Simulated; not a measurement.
Species: Bh3+. Configuration: [Rn] 5f14 6d4.

Method: scalar-relativistic Kohn-Sham, r2SCAN, spin-polarised, spherical densities, finite nucleus; open shells are filled with parallel spins first (spin-orbit coupling, left out, can overturn this in heavy ions); meta-GGA in the generalised Kohn-Sham scheme; Fermi nuclear charge, rms radius 5.97 fm (estimated from 0.836 A^(1/3) + 0.57 fm); computed with a radial shooting solver on a logarithmic mesh with Libxc functionals.

Energy parts (Ry):
| part | energy |
|---|---|
| total | -82966.3166 |
| kinetic | 105826.3174 |
| electron-nucleus | -217332.4066 |
| Hartree | 29788.3194 |
| exchange-correlation | -1248.5468 |

Orbitals (lengths in bohr, moments of r in powers of bohr; r(max) is where P^2 peaks):
| orbital | occ. | eigenvalue (Ry) | r(max) |
|---|---|---|---|
| 1s up | 1 | -12499.61 | 0.005937 |
| 1s down | 1 | -12499.61 | 0.005937 |
| 2s up | 1 | -2493.285 | 0.03746 |
| 2s down | 1 | -2493.273 | 0.03746 |
| 2p up | 3 | -1932.570 | 0.03389 |
| 2p down | 3 | -1932.559 | 0.03389 |
| 3s up | 1 | -662.0622 | 0.1076 |
| 3s down | 1 | -662.0615 | 0.1076 |
| 3p up | 3 | -510.9822 | 0.1146 |
| 3p down | 3 | -510.9812 | 0.1146 |
| 3d up | 5 | -409.7965 | 0.09472 |
| 3d down | 5 | -409.7901 | 0.09472 |
| 4s up | 1 | -185.9352 | 0.2385 |
| 4s down | 1 | -185.9281 | 0.2385 |
| 4p up | 3 | -136.8383 | 0.2629 |
| 4p down | 3 | -136.8337 | 0.2629 |
| 4d up | 5 | -98.10541 | 0.2655 |
| 4d down | 5 | -98.09851 | 0.2655 |
| 4f up | 7 | -60.82560 | 0.2254 |
| 4f down | 7 | -60.81831 | 0.2254 |
| 5s up | 1 | -47.26072 | 0.4802 |
| 5s down | 1 | -47.23665 | 0.4802 |
| 5p up | 3 | -31.28764 | 0.5435 |
| 5p down | 3 | -31.26917 | 0.5436 |
| 5d up | 5 | -17.50507 | 0.6000 |
| 5d down | 5 | -17.49110 | 0.6002 |
| 5f up | 7 | -4.83112 | 0.6847 |
| 5f down | 7 | -4.79046 | 0.6843 |
| 6s up | 1 | -9.42681 | 0.9794 |
| 6s down | 1 | -9.34728 | 0.9760 |
| 6p up | 3 | -5.46960 | 1.193 |
| 6p down | 3 | -5.27621 | 1.181 |
| 6d up | 4 | -2.37020 | 1.597 |
| 6d down | 0 | -2.06408 | 1.562 |

The highest occupied level is 6d up at -32.248 eV. For comparison, the ionisation energy in NIST's Atomic Spectra Database is 37.3 eV (semi-empirical). In exact Kohn-Sham theory the highest level is minus the ionisation energy, but local and semilocal functionals leave it too shallow, through self-interaction and a potential that decays too fast; potentials with the right tail come closer. The density falls to 0.001 e/bohr^3 at r = 3.60 bohr. The spin density at the nucleus is -185.5 e/bohr^3 (1s 0.0, 2s -12.9, 3s 6.5, 4s 13.3, 5s 0.8, 6s -193.3). Spin moment in Bohr magnetons: 4. Summed over all electrons, <r^2> = 52.10 bohr^2, which gives a Langevin (diamagnetic) susceptibility term of -41.3 x 10^-6 cm^3/mol.

Run time: the run behind this took 0.39 s (wall time) on one thread (processor not recorded).
